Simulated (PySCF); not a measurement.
Isomers of C4H7O2P, mass 118.018 u with the commonest isotopes. The calculation used CAM-B3LYP/def2-SVPD in PySCF (dipole) on a GFN2-xTB geometry, gas phase. One conformer each, none proved a minimum here; rigid rotors.

Question: Order these by rotational constant C, largest first.
A. `[CH3:1][O:2][CH2:3][CH2:4][P:5]=[C:6]=[O:7]` with C1–O2–C3–C4 -164°, O2–C3–C4–P5 52°, C3–C4–P5–C6 -31°
B. `[CH3:1][O:2]/[CH:3]=[P:4]/[C:5]([CH3:6])=[O:7]` with C1–O2–C3–P4 180°, C3–P4–C5–C6 180°
C. `[CH3:1][O:2][C:3]1=[C:4]([CH3:5])[P@@H:6]1=[O:7]` with C1–O2–C3–C4 174°
D. `[CH:1]#[C:2][P@:3](=[O:4])([OH:5])[CH2:6][CH3:7]` with C2–P3–O5–H 114°, C2–P3–C6–C7 55°

Answer: D (1551 MHz), A (1317 MHz), C (1171 MHz), B (917.4 MHz).

Question: Order these by rotational constant A, smallest first.
A. `[CH3:1][O:2][C:3]1=[C:4]([CH3:5])[P@@H:6]1=[O:7]` with C1–O2–C3–C4 174°
B. `[CH3:1][O:2]/[CH:3]=[P:4]/[C:5]([CH3:6])=[O:7]` with C1–O2–C3–P4 180°, C3–P4–C5–C6 180°
C. `[CH3:1][O:2][CH2:3][CH2:4][P:5]=[C:6]=[O:7]` with C1–O2–C3–C4 -164°, O2–C3–C4–P5 52°, C3–C4–P5–C6 -31°
D. `[CH:1]#[C:2][P@:3](=[O:4])([OH:5])[CH2:6][CH3:7]` with C2–P3–O5–H 114°, C2–P3–C6–C7 55°
E. `[CH2:1]=[CH:2][PH:3][C:4](=[O:5])[O:6][CH3:7]` with C1–C2–P3–C4 114°, C2–P3–C4–O5 -126°, P3–C4–O6–C7 177°

Answer: D (2387 MHz), A (2536 MHz), C (2931 MHz), E (3786 MHz), B (5921 MHz).

Question: Order these by radius of gyration √(Σ m r²/M), largest first.
A. `[CH3:1][O:2][CH2:3][CH2:4][P:5]=[C:6]=[O:7]` with C1–O2–C3–C4 -164°, O2–C3–C4–P5 52°, C3–C4–P5–C6 -31°
B. `[CH3:1][O:2][C:3]1=[C:4]([CH3:5])[P@@H:6]1=[O:7]` with C1–O2–C3–C4 174°
C. `[CH2:1]=[CH:2][PH:3][C:4](=[O:5])[O:6][CH3:7]` with C1–C2–P3–C4 114°, C2–P3–C4–O5 -126°, P3–C4–O6–C7 177°
D. `[CH:1]#[C:2][P@:3](=[O:4])([OH:5])[CH2:6][CH3:7]` with C2–P3–O5–H 114°, C2–P3–C6–C7 55°
E. `[CH3:1][O:2]/[CH:3]=[P:4]/[C:5]([CH3:6])=[O:7]` with C1–O2–C3–P4 180°, C3–P4–C5–C6 180°

Answer: E (2.167 Å), C (1.985 Å), B (1.947 Å), A (1.826 Å), D (1.804 Å).

```tsv
SMILES	point group	Ia (u·Å²)	Ib (u·Å²)	Ic (u·Å²)	κ	μa (D)	μb (D)	μc (D)
C#C[P@](=O)(O)CC	C1	211.69	230.76	325.81	0.53	0.77	2.96	0.99
COC1=C(C)[P@@H]1=O	C1	199.32	263.93	431.45	0.09	2.20	2.39	2.10
COCCP=C=O	C1	172.43	230.64	383.81	0.08	2.18	3.14	0.58
CO/C=P/C(C)=O	Cs	85.35	471.84	550.88	-0.94	1.45	0.22	0.00
C=CPC(=O)OC	C1	133.48	370.04	426.47	-0.86	0.13	2.30	0.26
```

Timing: 5 timed runs behind this (TDDFT CAM-B3LYP/def2-SVPD; inputs of 14 atoms) took 27 s to 1.8 min of wall time each (median 74 s), on one thread (processor not recorded).
